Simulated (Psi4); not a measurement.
HF$_{2}$O (SMILES F[OH+]F), charge +1, singlet, geometry from GFN2-xTB. Base run: PBE0/aug-cc-pVDZ run with Psi4.

Geometry (Å):
```xyz
4

F     -0.0210     1.0910    -0.2950
O      0.1592     0.0028     0.4947
F     -0.0500    -1.0957    -0.2731
H     -0.6343     0.0200     1.1552
```
Charge +1, spin multiplicity 1.
All else is at Psi4's defaults (density fitting).

The base run was repeated with changes; each row names its change, and settings that it needs were set with it.

```json
[
 {"change": "base", "E (Eh)": "-274.61429"},
 {"change": "functional = x3lyp", "E (Eh)": "-274.79611"},
 {"change": "functional = cam-b3lyp", "E (Eh)": "-274.80623"},
 {"change": "functional = m06", "E (Eh)": "-274.76563"},
 {"change": "functional = pbe", "E (Eh)": "-274.64115"},
 {"change": "functional = bhhlyp", "E (Eh)": "-274.74854"},
 {"change": "functional = m06-l", "E (Eh)": "-274.84682"},
 {"change": "functional = m11", "E (Eh)": "-274.79404"},
 {"change": "functional = b2plyp", "E (Eh)": "-274.68600"},
 {"change": "functional = hse06", "E (Eh)": "-274.63838"},
 {"change": "functional = pw6b95", "E (Eh)": "-275.15981"},
 {"change": "functional = b3lyp", "E (Eh)": "-274.87671"},
 {"change": "functional = tpss", "E (Eh)": "-274.92113"}
]
```

Total energies compare only within one method and basis.
